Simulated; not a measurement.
Ideal-gas functions of ClGeH3N, SMILES `[NH2][GeH][Cl]` radical at 298.15 K and 1 bar, from a frequency run at PBE0-D4/def2-TZVP.

Molar mass 125.09 g/mol, point group C1 (symmetry number 1), electronic degeneracy 2, moments of inertia 40.895, 145.555, 182.075 u Å². Harmonic wavenumbers (cm⁻¹, unscaled): 147, 243, 404, 523, 587, 635, 698, 864, 1567, 2007, 3554, 3657.

Use S(trans) = R[1.5 ln M + 2.5 ln T − 1.1517]; rotational temperatures θ = 24.2544 K / I; S(rot) = R[ln(√π/σ · √(T³/θAθBθC)) + 1.5]; for each mode x = 1.438777 ν̃/T, S = R[x/(eˣ − 1) − ln(1 − e⁻ˣ)] and H = RT x/(eˣ − 1); 1 cm⁻¹ = 0.0119627 kJ/mol; R = 8.31446 J/(mol·K).

Question: By hand: the entropy, in J/(mol·K).

Answer: Translation 169.1. Rotation: θ = 0.5931, 0.1666, 0.1332 K, giving 106.3. Vibration, mode by mode: 11.34, 7.45, 3.97, 2.52, 1.98, 1.65, 1.29, 0.67, 0.04, 0.01, 0.00, 0.00, in all 30.9. Electronic 5.8. Sum 312.1 J/(mol·K).

Question: By hand: H − E and G − E in kJ/mol, counted from the electronic energy.

Answer: Zero-point energy ½ × 14886 × 0.0119627 = 89.0; thermal vibration 5.6; translation, rotation and pV give 4 RT = 9.9. H − E = 104.5 kJ/mol, and G − E = 104.5 − 298.15 × 312.1/1000 = 11.4 kJ/mol.

Vibration gives 10 % of the entropy, 11.3 J/(mol·K) of it from the mode under 150 cm⁻¹: soft modes count most, and the harmonic formula is weakest for them. The sum counts one conformer and one mirror image; others add a mixing term.

Wall times of runs on this molecule (6 atoms): PBE0-D4/def2-TZVP relaxation, 46 s; PBE0-D4/def2-TZVP vibrational analysis, 2.9 min. They ran on 2 threads (processor not recorded). The program was a development build.
